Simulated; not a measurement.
Consider the ligand exchange at a Zn–O bond: `C[O][Zn][NH2]` + CH₃SH → `C[S][Zn][NH2]` + CH₃OH.

Isolated molecules relaxed with PBE0-D4/def2-TZVP; ΔE leaves out vibrations. CCSD(T)/CBS adds triple-zeta CCSD(T) − MP2 to the extrapolated MP2 energy (def2 sets, frozen cores). This one scheme is used for every species. Functionals use def2-TZVPP. HSE06 is defined as in plane-wave codes. Scalar relativity is left out up to krypton. Each species was taken in one conformer, which may not be the lowest.

Is it downhill or uphill in electronic energy at CCSD(T)/CBS, and by how much? (An estimate is asked.)

Computed: Downhill: ΔE = -13.2 kcal/mol.

What do these levels give: r2SCANh-D4, HSE06-D4, revPBE, r2SCAN0, SCS-MP2/def2-QZVPP, MP2/CBS(def2)? (Best estimate.)

The program gave: r2SCANh-D4 -13.4, HSE06-D4 -14.5, revPBE -13.0, r2SCAN0 -14.0, SCS-MP2/def2-QZVPP -12.0, MP2/CBS(def2) -13.7 kcal/mol.

Largest T1 diagnostic among the species: 0.016.

In def2-TZVPP, CCSD(T) changes the Hartree–Fock value by +1.7 kcal/mol (the triples alone add −0.0 kcal/mol) and MP2 changes it by +1.2 kcal/mol. At CCSD(T), def2-SVP lies +3.7 kcal/mol from the extrapolated value and def2-TZVPP +1.5 kcal/mol. From r2SCAN to r2SCAN0 (25 % exact exchange), in def2-TZVPP and without D4, ΔE moves by −1.2 kcal/mol.

Wall times of runs on species here (6 atoms): CCSD(T)/def2-SVP single point (2 runs), 0.2 to 0.55 s each; CCSD(T)/def2-QZVPP single point (2 runs), 14 to 87 s each. They ran on 2 to 4 threads of Intel Xeon 6975P-C (where recorded). Some hosts were shared, so the times are rough. The program was a development build.
